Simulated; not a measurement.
Species: As19Ga19H44 rod of 8 cages, charge 0, multiplicity 1, gas phase. Level: PBE-D3(BJ)/def2-SVP.  1 Ha = 27.2114 eV.

```json
[
 {"state (all at the geometry of the parent)": "parent, N electrons", "total energy (Ha)": "-79059.65162"},
 {"state (all at the geometry of the parent)": "N − 1 electrons", "total energy (Ha)": "-79059.43066"},
 {"state (all at the geometry of the parent)": "N + 1 electrons", "total energy (Ha)": "-79059.72904"}
]
```

The Kohn–Sham HOMO–LUMO gap of the parent is 1.28 eV, and the atom farthest from the centroid lies 11.2 Å from it.

Task: Work out the vertical ionisation energy, the vertical electron affinity and the fundamental gap. Read what the fundamental gap exceeds the Kohn–Sham gap by as a charging energy e²/C, and give C and the radius of a conducting sphere of that capacitance.

Result: IE = E(N − 1) − E(N) = 0.22096 Ha = 6.01 eV. EA = E(N) − E(N + 1) = 0.07742 Ha = 2.11 eV. Both are measured against an electron at rest far away. Fundamental gap IE − EA = 3.90 eV. The basis has no diffuse functions, which puts the anion too high, so the affinity is too small and the gap too large. Charging energy U = 3.90 − 1.28 = 2.62 eV. C = e²/U = 0.1602 aF·eV / 2.62 eV = 0.061 aF. A sphere has C = 4πε₀R, so R = 14.40 eV·Å / U = 5.5 Å, against 11.2 Å to the farthest nucleus. The reading is a model: it holds as far as a semilocal functional adds the electron as a classical charge, and a dielectric around the species lowers U.
